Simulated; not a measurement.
The numbers below are computed, except where a source is named.
Question: Excited configurations of At3+: one electron is placed in a higher orbital outside [Hg] 6p1. The ground configuration is [Hg] 6p2. Code: a radial shooting solver on a logarithmic mesh with Libxc functionals. Model: Dirac Kohn-Sham, PBE, spin-unpolarised, spherical densities, point nucleus; open shells fill j = l - 1/2 first. Excitation = E - E(ground); binding = E(ion) - E, where the ion is the core of charge +4; n* = 4/sqrt(2 binding) in atomic units, and the quantum defect is n - n*.

outer orbital  excitation (eV)  binding (eV)     n*  quantum defect  eigenvalue (eV)  <r> (bohr)
5f5/2                   22.007        17.891  3.488           1.512          -13.866       2.780
6d3/2                   17.804        22.094  3.139           2.861          -18.689       3.161
6f5/2                   28.615        11.283  4.392           1.608           -9.677       5.802
7p1/2                   21.533        18.365  3.443           3.557          -16.187       4.398
7d3/2                   27.325        12.572  4.161           2.839          -11.069       6.010
7f5/2                   32.224         7.674  5.326           1.674           -6.709       9.336

Estimate the row for 7s1/2.

Answer: excitation (eV) 18.031; binding (eV) 21.867; n* 3.155; quantum defect 3.845; eigenvalue (eV) -19.293; <r> (bohr) 3.881. The Delta-SCF ionisation energy is 39.898 eV (NIST Atomic Spectra Database: 39.650 eV, semi-empirical). Self-interaction in the functional shifts the binding energies and quantum defects, so they are the method's values and not measured ones. Spin polarisation and multiplet splitting are left out, so open shells lie too high by an amount that depends on their filling.

Beside tabulated values, note that spin-unpolarised runs miss the spin-polarisation part of the exchange energy of open shells.

Cost: 9 timed runs behind this took 0.19 to 0.21 s of wall time each (median 0.2 s), on one thread (processor not recorded).
